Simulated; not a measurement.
Results of a calculation; reference values are marked as such.
Species: Am3+. Configuration: [Hg] 5f6 6p5.5 7p0.5 (fractional occupations, a model configuration). Code: a radial shooting solver on a logarithmic mesh with Libxc functionals. Model: Dirac Kohn-Sham, LDA (Slater exchange, Perdew-Wang correlation), spin-unpolarised, spherical densities, finite nucleus; open shells fill j = l - 1/2 first; Fermi nuclear charge, rms radius 5.9048 fm.

Unscreened Slater integrals over Kohn-Sham orbitals (hartree). Large and small components are both included. Empty in this configuration: 5f7/2.

F0(7p1/2,7p1/2): 0.25392
F0(7p1/2,5f5/2): 0.32160
G2(7p1/2,5f5/2): 0.020456
F0(7p1/2,6p3/2): 0.30839
G2(7p1/2,6p3/2): 0.026850
F0(7p1/2,6p1/2): 0.31410
G0(7p1/2,6p1/2): 0.016332
F0(7p1/2,5f7/2): 0.32080
G4(7p1/2,5f7/2): 0.019321
F0(5f5/2,5f5/2): 0.74371
F2(5f5/2,5f5/2): 0.36851
F4(5f5/2,5f5/2): 0.23985
F0(5f5/2,6p3/2): 0.58651
F2(5f5/2,6p3/2): 0.25771
G2(5f5/2,6p3/2): 0.16604
G4(5f5/2,6p3/2): 0.12346
F0(5f5/2,6p1/2): 0.64578
G2(5f5/2,6p1/2): 0.22582
F0(5f5/2,5f7/2): 0.73443
F2(5f5/2,5f7/2): 0.36352
F4(5f5/2,5f7/2): 0.23642
G2(5f5/2,5f7/2): 0.36306
G4(5f5/2,5f7/2): 0.23618
G6(5f5/2,5f7/2): 0.17301
F0(6p3/2,6p3/2): 0.51827
F2(6p3/2,6p3/2): 0.28456
F0(6p3/2,6p1/2): 0.55088
G2(6p3/2,6p1/2): 0.28249
F0(6p3/2,5f7/2): 0.58247
F2(6p3/2,5f7/2): 0.25966
G2(6p3/2,5f7/2): 0.17221
G4(6p3/2,5f7/2): 0.12728
F0(6p1/2,6p1/2): 0.59401
F0(6p1/2,5f7/2): 0.64029
G4(6p1/2,5f7/2): 0.16664
F0(5f7/2,5f7/2): 0.72549
F2(5f7/2,5f7/2): 0.35895
F4(5f7/2,5f7/2): 0.23335
F6(5f7/2,5f7/2): 0.17088

The run behind this took 0.2 s of wall time on one thread (processor not recorded).
